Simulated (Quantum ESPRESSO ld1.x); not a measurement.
Results of a calculation; reference values are marked as such.
All-electron atom: No III in [Rn] 5f14 (the NIST ground configuration).

Code: ld1.x of Quantum ESPRESSO 7.5. Model: non-relativistic Kohn-Sham, LDA (Slater exchange, Perdew-Zunger correlation), spin-unpolarised, spherical densities, point nucleus; relativity is left out, which matters for an element this heavy.

Energy parts (eV):
total: -892061.35
kinetic: 891840.76
electron-nucleus: -2116735.51
Hartree: 346579.52
exchange-correlation: -13746.12

Orbitals (lengths in bohr, moments of r in powers of bohr):
| orbital | occ. | eigenvalue (eV) | <1/r> |
|---|---|---|---|
| 1s | 2 | -124405.073 | 101.4 |
| 2s | 2 | -22036.755 | 24.15 |
| 2p | 6 | -21400.747 | 24.21 |
| 3s | 2 | -5743.237 | 9.599 |
| 3p | 6 | -5423.673 | 9.573 |
| 3d | 10 | -4824.536 | 9.539 |
| 4s | 2 | -1526.877 | 4.436 |
| 4p | 6 | -1373.756 | 4.368 |
| 4d | 10 | -1086.166 | 4.235 |
| 4f | 14 | -682.884 | 4.035 |
| 5s | 2 | -339.681 | 2.128 |
| 5p | 6 | -276.446 | 2.039 |
| 5d | 10 | -163.580 | 1.841 |
| 6s | 2 | -53.800 | 0.8681 |
| 6p | 6 | -36.834 | 0.7613 |
| 5f | 14 | -29.112 | 1.366 |

The highest occupied level is 5f at -29.112 eV. Virial ratio -V/T = 2.00025. Summed over all electrons, <r^2> = 53.39 bohr^2, which gives a Langevin (diamagnetic) susceptibility term of -42.3 x 10^-6 cm^3/mol. For comparison, the ionisation energy in NIST's Atomic Spectra Database is 25.8 eV (semi-empirical). In exact Kohn-Sham theory the highest level is minus the ionisation energy, but local and semilocal functionals leave it too shallow, through self-interaction and a potential that decays too fast; potentials with the right tail come closer.

The calculation behind this took 1.1 s of wall time on one thread (processor not recorded).
